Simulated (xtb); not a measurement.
xtb input (GFN2-xTB):

```bash
xtb mol.xyz --gfn 2 --sp --chrg 1 --uhf 1
```
mol.xyz:
```
4

La     0.03573822    -0.30860268     0.08254766
F      2.13136139    -0.78223000     0.06698704
F     -0.94720024    -0.63086990     1.96567731
Cl    -0.74673699     1.78283836    -1.35289388
```

End of the output:

```
         :::::::::::::::::::::::::::::::::::::::::::::::::::::
         ::                     SUMMARY                     ::
         :::::::::::::::::::::::::::::::::::::::::::::::::::::
         :: total energy             -14.801313387677 Eh    ::
         :: gradient norm              0.009795829915 Eh/a0 ::
         :: HOMO-LUMO gap              2.657058250160 eV    ::
         ::.................................................::
         :: SCC energy               -14.805418230582 Eh    ::
         :: -> isotropic ES            0.155176639980 Eh    ::
         :: -> anisotropic ES          0.002376678619 Eh    ::
         :: -> anisotropic XC         -0.013095800495 Eh    ::
         :: -> dispersion             -0.002165870861 Eh    ::
         :: repulsion energy           0.004104842905 Eh    ::
         :: add. restraining           0.000000000000 Eh    ::
         :: total charge               1.000000000000 e     ::
         :::::::::::::::::::::::::::::::::::::::::::::::::::::

           -------------------------------------------------
          |                Property Printout                |
           -------------------------------------------------

    * Orbital Energies and Occupations

         #    Occupation            Energy/Eh            Energy/eV
      -------------------------------------------------------------
         1        2.0000           -1.3376515             -36.3994
         2        2.0000           -1.0820965             -29.4453
         3        2.0000           -1.0619884             -28.8982
         4        2.0000           -0.7858471             -21.3840
         5        2.0000           -0.7239734             -19.7003
         6        1.9998           -0.7171356             -19.5143
         7        1.9989           -0.7155361             -19.4707
         8        1.9966           -0.7144577             -19.4414
         9        1.9946           -0.7140307             -19.4298
        10        1.9059           -0.7112204             -19.3533
        11        1.5608           -0.7093012             -19.3011
        12        1.5434           -0.7092341             -19.2992 (HOMO)
        13                         -0.6115890             -16.6422 (LUMO)
        14                         -0.6089871             -16.5714
        15                         -0.6076899             -16.5361
        16                         -0.6074744             -16.5302
        17                         -0.5990794             -16.3018
        18                         -0.5263453             -14.3226
        19                         -0.2576838              -7.0119
        20                         -0.2569965              -6.9932
        21                         -0.2553068              -6.9473
        22                         -0.2552773              -6.9464
        23                         -0.2547006              -6.9308
       ...                                ...                  ...
        26                          0.1874911               5.1019
      -------------------------------------------------------------
                  HL-Gap            0.0976451 Eh            2.6571 eV
             Fermi-level           -0.6847402 Eh          -18.6327 eV

     #   Z          covCN         q      C6AA      α(0)
     1  57 La       1.935     0.922  1284.373   125.803
     2   9 F        0.616    -0.147    10.737     3.866
     3   9 F        0.616    -0.147    10.737     3.866
     4  17 Cl       0.704     0.372    88.428    14.383

 Mol. C6AA /au·bohr⁶  :       2481.288490
 Mol. C8AA /au·bohr⁸  :     430043.284104
 Mol. α(0) /au        :        147.916854

Wiberg/Mayer (AO) data.
largest (>0.10) Wiberg bond orders for each atom

 ---------------------------------------------------------------------------
     #   Z sym  total        # sym  WBO       # sym  WBO       # sym  WBO
 ---------------------------------------------------------------------------
     1  57 La   2.729 --     4 Cl   0.978     2 F    0.876     3 F    0.876
     2   9 F    1.150 --     1 La   0.876     4 Cl   0.195
     3   9 F    1.150 --     1 La   0.876     4 Cl   0.195
     4  17 Cl   1.368 --     1 La   0.978     2 F    0.195     3 F    0.195
 ---------------------------------------------------------------------------

Topologies differ in total number of bonds
Writing topology from bond orders to xtbtopo.mol

molecular dipole:
                 x           y           z       tot (Debye)
 q only:       -0.791       1.107      -1.371
   full:       -0.876       0.752      -1.481       4.773
molecular quadrupole (traceless):
                xx          xy          yy          xz          yz          zz
 q only:       -4.322      -1.864       4.846       3.379      -3.912      -0.524
Note: The following floating-point exceptions are signalling: IEEE_UNDERFLOW_FLAG IEEE_DENORMAL
normal termination of xtb
  q+dip:       -4.668      -1.117       5.635       3.408      -2.796      -0.967
   full:       -5.834       0.968       7.136       4.583       0.306      -1.302

           -------------------------------------------------
          | TOTAL ENERGY              -14.801313387677 Eh   |
          | GRADIENT NORM               0.009795829915 Eh/α |
          | HOMO-LUMO GAP               2.657058250160 eV   |
           -------------------------------------------------

------------------------------------------------------------------------
------------------------------------------------------------------------
 total:
 SCF:
```
